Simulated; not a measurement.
The first iterations of a band of CH6Si + FH + H2O (13 atoms, charge 0, multiplicity 1).

Theory: RKS B3LYP-D4/def2-SVP.

| Quantity | Value |
| --- | --- |
| movable images | 7 |
| climbing image | yes |
| spring | 5.0 eV/Å² |
| optimiser | quadratic models (default) |
| start path | through a guess of the saddle point |
| force threshold | 0.03 eV/Å |
| iteration limit | 60 |
| end points | relaxed |

Image 0:

```xyz
13
Properties=species:S:1:pos:R:3
Si -0.606 -0.826 -1.015
C 1.055 0.053 -0.967
H -0.542 -2.028 -1.901
H -1.726 0.041 -1.460
H -0.948 -1.371 0.348
H -0.397 1.040 1.785
O -0.974 1.530 1.177
H 0.008 -0.995 1.564
F 0.542 -0.559 2.203
H 1.342 0.400 -1.972
H 1.848 -0.612 -0.592
H 0.972 0.919 -0.297
H -0.574 2.408 1.127
```

Image 8:

```xyz
13
Properties=species:S:1:pos:R:3
Si -1.854 -0.688 -0.343
C 2.003 0.479 -0.431
H -0.791 -1.616 -0.811
H -2.689 -0.272 -1.506
H -2.690 -1.315 0.706
H -0.348 0.092 1.687
O -1.186 0.693 0.387
H 1.530 0.069 0.470
F 0.123 -0.536 2.218
H 1.856 1.570 -0.477
H 1.575 0.009 -1.329
H 3.083 0.275 -0.404
H -0.612 1.241 -0.165
```

| iteration | highest image above the first end (eV) | largest band force component (eV/Å) |
| --- | --- | --- |
| 1 | 9.131 | 27.711 |
| 2 | 2.002 | 5.755 |
| 3 | 1.912 | 4.213 |
| 4 | 1.914 | 2.053 |
| 5 | 1.698 | 1.538 |
| 6 | 1.262 | 1.204 |
| 7 | 1.291 | 1.347 |
| 8 | 1.309 | 1.426 |

Task: Does the band converge within its limit, and where does its top end?

Result: The forces met the threshold. It ended after 25 iterations with the highest image 1.770 eV above the first end. Neighbouring images differ by up to 2.0 eV, so the band resolves the path poorly. A vibrational analysis at the climbing image gives one clearly imaginary mode, 1085i cm⁻¹: a first-order saddle point. The orbitals stay closed-shell, which can raise the energy where a bond breaks towards radicals; this wasn't checked here.

Run time: 7 min on 2 threads of Arm Neoverse V1, on a shared host, peak memory 0.24 GiB.
